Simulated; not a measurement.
Start from `C[O][Ge]([CH3])([OH])[OH]` and change one atom or group to get `[CH3][Ge]([OH])([OH])[Cl]`.

PBE0-D4/def2-TZVP geometries, multiplicity 1. Each molecule was computed in one conformer, which needn't be the lowest.

Scalar relativity is left out up to krypton.

```json
{"property": "LUMO energy (ωB97M-V/def2-TZVPP) / eV", "`C[O][Ge]([CH3])([OH])[OH]`": "1.95"}
{"property": "HOMO–LUMO gap (PBE/def2-TZVPP) / eV", "`C[O][Ge]([CH3])([OH])[OH]`": "5.80"}
{"property": "HOMO–LUMO gap (PBE0/def2-TZVPP) / eV", "`C[O][Ge]([CH3])([OH])[OH]`": "8.37"}
{"property": "size of the dipole moment (B3LYP/def2-TZVPP) / D", "`C[O][Ge]([CH3])([OH])[OH]`": "1.30"}
{"property": "LUMO energy (B3LYP/def2-TZVPP) / eV", "`C[O][Ge]([CH3])([OH])[OH]`": "0.02"}
{"property": "size of the dipole moment (ωB97M-V/def2-TZVPP) / D", "`C[O][Ge]([CH3])([OH])[OH]`": "1.29"}
```

(1) What does the change do to each property? (An estimate is asked.)

Results:

(1) The calculation gave: 
```csv
property,`[CH3][Ge]([OH])([OH])[Cl]`,shift
LUMO energy (ωB97M-V/def2-TZVPP) / eV,1.78,-0.17
HOMO–LUMO gap (PBE/def2-TZVPP) / eV,6.34,0.54
HOMO–LUMO gap (PBE0/def2-TZVPP) / eV,8.97,0.60
size of the dipole moment (B3LYP/def2-TZVPP) / D,0.88,-0.42
LUMO energy (B3LYP/def2-TZVPP) / eV,-0.29,-0.31
size of the dipole moment (ωB97M-V/def2-TZVPP) / D,0.87,-0.42
```

With PBE0 the HOMO falls by 0.92 eV and the LUMO falls by 0.32 eV, so the gap widens by about 0.60 eV. PBE moves the HOMO by -0.91 eV and ωB97M-V by -0.81 eV. Dipoles are sizes alone; their direction can turn.

B3LYP here is the variant with VWN-RPA as its local correlation; programs differ in this.

Positive LUMOs are unbound, so they and the gaps depend on the basis.

Wall-clock times of runs on species here (10 to 14 atoms): PBE0-D4/def2-TZVPP single point (2 runs), 2.2 to 5.5 s each on 2 to 4 threads, plus one NVIDIA H100 GPU for one of the runs; PBE0-D4/def2-TZVP vibrational analysis, 3.1 min on 4 threads. The processor was AMD EPYC 7R13 (where recorded). Some hosts and some GPUs were shared with other jobs. The program was a development build.
